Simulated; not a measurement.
Reaction (redistribution): `[CH3][Al]([Cl])[O][SiH3]` + `C[S][Ge][NH2]` → `C[S][Al]([CH3])[Cl]` + `[NH2][Ge][O][SiH3]`

Computed with an electronic-structure code on PBE0-D4/def2-TZVP structures; ΔE is electronic, products minus reactants. CBS: MP2 limit from def2 TZ/QZ plus the TZ coupled-cluster correction, frozen cores. Functionals use def2-TZVPP. B3LYP here is the variant with VWN-RPA as its local correlation; programs differ in this. For Ge outer-core shells are correlated without core-valence functions, which leaves a few kJ/mol of doubt a bond. Scalar relativity is left out up to krypton. One conformer a species, not always the lowest.

```
          level  ΔE (eV)
        ωB97X-V     0.46
        ωB97M-V     0.48
            PBE     0.48
           PBE0     0.51
          B3LYP     0.54
CCSD/def2-TZVPP     0.51
   HF/CBS(def2)     0.55
 CCSD/CBS(def2)     0.52
```

Question: What does CCSD(T)/CBS give? (An estimate is asked.)

Answer: the program gave: +0.51 eV. The listed levels differ from it by -0.05, -0.03, -0.03, 0.00, 0.03, 0.00, 0.04, 0.01 eV.

Largest T1 diagnostic among the species: 0.014.

In def2-TZVPP, CCSD(T) changes the Hartree–Fock value by −0.05 eV (the triples alone add −0.01 eV) and MP2 changes it by −0.04 eV.

CCSD(T)/CBS has its own doubt, a few kJ/mol and more with outer-core shells, so smaller differences from it don't rank the levels.

Wall-clock times of runs on species here (9 to 11 atoms): PBE0-D4/def2-TZVPP single point (4 runs), 1.9 to 4.2 s each on 2 to 4 threads; PBE0-D4/def2-TZVP vibrational analysis (3 runs), 77 s to 3.7 min each on 4 threads. They ran on AMD EPYC 7R13 or Arm Neoverse V2 (where recorded). Some hosts were shared, and the program was a development build.
